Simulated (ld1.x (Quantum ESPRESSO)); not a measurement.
# PBEsol RRKJ dataset for polonium (Po), fully relativistic all-electron reference.

The input file (ld1.x (Quantum ESPRESSO) 7.5):

```
&input
   title='Po', zed=84., rel=2, dft='PBESOL', iswitch=3,
   config='[Xe] 4f14 5d10 6s2 6p4 6d-2', rel_dist='average',
   nld=5, rlderiv=2.30, eminld=-3.0, emaxld=5.0, deld=0.02
 /
 &inputp
   pseudotype=2, tm=.false., rho0=0.02, lloc=-1, rcloc=1.45,
   nlcc=.true., new_core_ps=.true., rcore=1.25,
   file_pseudopw='Po.UPF', file_wfcaegen='ae.wfc', file_wfcncgen='nc.wfc', file_beta='beta', file_chi='chi'
 /
3
6S  1  0   2.00   0.00  1.40  1.40  0.0
6P  2  1   4.00   0.00  2.10  2.10  0.0
6D  3  2  -2.00   0.25  1.60  1.60  0.0
 &test
   configts(1)='6s2 6p4'
 /
```

Command:

```bash
ld1.x < Po.in > Po.out
```

The program printed (shortened: banner, matrices, multipoles, cross overlaps and the repeated all-electron block are left out):

```
[... start of the log left out ...]
     s(6P/6P) =  1.000000  <r> =   2.9423  <r2> =   10.0076  r(max) =   2.3850

     ------------------------ End of All-electron run ------------------------

     --------------------- Generating NC pseudopotential ---------------------

      Generating local potential from pseudized AE potential:
      Matching radius rcloc =   1.4500

      Local pseudo, rcloc= 1.447 Estimated cut-off energy=    12.05 Ry

      Computing core charge for nlcc:

       r > 1.26 : true rho core
      Core charge pseudized with two Bessel functions
      Integrated core pseudo-charge :  26.94

     Fully relativistic calculation: |psi|^2

     Wfc 6S LC norm =  0.99986714 SC norm =  0.00012949 missing  0.00000337

     Wfc 6P LC norm =  0.99991519 SC norm =  0.00008444 missing  0.00000036

     Wfc 6P LC norm =  0.99993826 SC norm =  0.00005521 missing  0.00000653
     Message from routine compute phi:
     negative determinant

      ld=   1.215167 f2ae  2.939567 faenor  0.145807
           0        1284        1283   98.907315164542098

 %%%%%%%%%%%%%%%%%%%%%%%%%%%%%%%%%%%%%%%%%%%%%%%%%%%%%%%%%%%%%%%%%%%%%%%%%%%%%%
     Error in routine compute_chi (1):
     n is too large
 %%%%%%%%%%%%%%%%%%%%%%%%%%%%%%%%%%%%%%%%%%%%%%%%%%%%%%%%%%%%%%%%%%%%%%%%%%%%%%

     stopping ...
```

The run stopped because the Bessel-function wave could not be built (negative determinant in compute_phi), and the routine for χ then failed on it.

The run took about 0.99 s on one core of a shared server CPU.
